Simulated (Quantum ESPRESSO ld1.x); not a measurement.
Results of a calculation; reference values are marked as such.
Problem. Coulomb parameter of the 4f shell of neutral dysprosium in the model configuration [Xe] 4f8 6s2 6p2, as a second difference U = [E(n + 0.5) + E(n - 0.5) - 2 E(n)] / (0.5)^2 with all orbitals relaxed. "Bare": the charge of the atom changes with n. "Screened": the 6p shell takes up the change at fixed total charge, which measures U(4f,4f) + U(6p,6p) - 2 U(4f,6p). Level of theory: Dirac Kohn-Sham, LDA (Slater exchange, Perdew-Zunger correlation), spin-unpolarised, spherical densities, point nucleus; open shells are shared between the two j in proportion to 2j + 1 (ld1.x of Quantum ESPRESSO 7.5). Estimate both.

Solution. U(bare) = 16.623 eV, U(screened by 6p) = 10.414 eV, against the Slater integral F0(4f,4f) = 32.666 eV with frozen orbitals. The step up makes a negative ion, whose loosely bound charge lowers the bare value.

Run times: 5 timed runs behind this took 0.84 to 0.92 s of wall time each (median 0.87 s), on one thread (processor not recorded).
